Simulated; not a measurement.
All-electron atom: Po XII in [Xe] 4f14 5d5.

All-electron calculation, scalar-relativistic Kohn-Sham, PBE, spin-polarised, spherical densities, finite nucleus; open shells are filled with parallel spins first (spin-orbit coupling, left out, can overturn this in heavy ions); Fermi nuclear charge, rms radius 5.5628 fm. Program: a radial shooting solver on a logarithmic mesh with Libxc functionals.

Energy parts (hartree):
| part | energy |
|---|---|
| total | -22150.2002 |
| kinetic | 25199.1305 |
| electron-nucleus | -54916.5925 |
| Hartree | 7963.4200 |
| exchange-correlation | -396.1581 |

Orbitals (lengths in bohr, moments of r in powers of bohr):
orbital	occ.	eigenvalue (hartree)	<r>
1s down	1	-3432.429	0.01554
1s up	1	-3432.429	0.01554
2s up	1	-625.2974	0.06539
2s down	1	-625.2677	0.06539
2p up	3	-534.6415	0.05967
2p down	3	-534.6169	0.05967
3s up	1	-156.9854	0.1687
3s down	1	-156.9734	0.1687
3p up	3	-131.1608	0.1710
3p down	3	-131.1474	0.1710
3d up	5	-105.5799	0.1551
3d down	5	-105.5578	0.1551
4s up	1	-41.75206	0.3698
4s down	1	-41.72417	0.3699
4p up	3	-33.27840	0.3949
4p down	3	-33.25223	0.3949
4d up	5	-23.70462	0.4134
4d down	5	-23.67360	0.4131
4f up	7	-13.19085	0.4262
4f down	7	-13.15266	0.4248
5s up	1	-12.94676	0.7927
5s down	1	-12.77442	0.7886
5p up	3	-10.42574	0.8824
5p down	3	-10.22450	0.8791
5d up	5	-7.47258	1.028
5d down	0	-7.25740	1.030

The highest occupied level is 5d up at -203.34 eV. The spin density at the nucleus is -60.11 e/bohr^3 (1s -1.02, 2s -10.20, 3s 0.26, 4s 10.58, 5s -59.72). The density falls to 0.001 e/bohr^3 at r = 2.27 bohr.

The calculation behind this took 0.25 s of wall time on one thread (processor not recorded).
